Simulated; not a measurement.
Reactions of C$_{2}$H$_{7}$GaO (`CC[O][GaH2]`).

Computed with an electronic-structure code on PBE0-D4/def2-TZVP structures; ΔE is electronic, products minus reactants. CBS: MP2 limit from def2 TZ/QZ plus the TZ coupled-cluster correction, frozen cores. This one scheme is used for every species. DFT in def2-TZVPP. def2 core potentials past Kr. For Ga, Ge, I, Sb, V outer-core shells are correlated without core-valence functions, which leaves a few kJ/mol of doubt a bond. Scalar relativity is left out up to krypton. Each species was taken in one conformer, which may not be the lowest. Close contacts that the SMILES don't draw, and that count in the energies: O···B 1.73 Å in `BC(=O)CO`.

```json
{"reaction": "`CC[O][GaH2]` + `BC(=O)CO` → `[BH2][GaH][O]CC` + `O=CCO`", "PBE-D4 (kcal/mol)": "5.5"}
{"reaction": "`CC[O][GaH2]` + `[OH][Ge][SH]` → `C[S][Ge][OH]` + `C[O][GaH2]`", "PBE-D4 (kcal/mol)": "4.2"}
{"reaction": "`CC[O][GaH2]` + `[O]=[V]([OH])([OH])[OH]` → `C[O][V](=[O])([OH])[OH]` + `C[O][GaH2]`", "PBE-D4 (kcal/mol)": "12.6"}
{"reaction": "`CC[O][GaH2]` + `[OH][AlH][I]` → `CC[O][AlH][I]` + `[OH][GaH2]`", "PBE-D4 (kcal/mol)": "-1.5"}
{"reaction": "`CC[O][GaH2]` + `C[SiH]1CN1` → `C[Si@H]1N[C@@H]1[GaH2]` + `CCO`", "PBE-D4 (kcal/mol)": "13.7"}
{"reaction": "`CC[O][GaH2]` + `FC(F)F` → `FC(F)(F)C[O][GaH2]` + CH₄", "PBE-D4 (kcal/mol)": "-8.1"}
{"reaction": "`CC[O][GaH2]` + `N=C=CCF` → `N=C=[CH][GaH2]` + `CCOCF`", "PBE-D4 (kcal/mol)": "2.6"}
{"reaction": "`CC[O][GaH2]` + `C=CC(=O)O` → `O=[C](O)[GaH2]` + `C=COCC`", "PBE-D4 (kcal/mol)": "22.5"}
{"reaction": "`CC[O][GaH2]` + `[OH][SbH2]` → `[GaH2][O][SbH2]` + `CCO`", "PBE-D4 (kcal/mol)": "-2.9"}
{"reaction": "`CC[O][GaH2]` + `C#C` → `C#[C][GaH2]` + `CCO`", "PBE-D4 (kcal/mol)": "5.4"}
```

**Question.** Give the CCSD(T)/CBS values in the same order. (Best estimate.)

**Answer.** Computed: 2.2, 4.9, 13.8, -1.8, 13.7, -8.7, 3.7, 26.4, -4.0, 5.0 kcal/mol.

Largest T1 diagnostic: 0.032, for `[O]=[V]([OH])([OH])[OH]`, so its coupled-cluster energy is less sure.

Wall times of runs on species here (4 to 13 atoms): PBE-D4/def2-TZVPP single point (28 runs), 0.3 to 7.5 s each on 2 to 4 threads, plus one NVIDIA H100 GPU for 3 of the runs; PBE0-D4/def2-TZVP vibrational analysis (24 runs), 1.7 s to 4.6 min each on 2 to 4 threads, plus one NVIDIA H100 GPU for one of the runs. They ran on various AMD EPYC, Arm Neoverse and Intel Xeon processors (where recorded). Some hosts and some GPUs were shared with other jobs. The program was a development build.
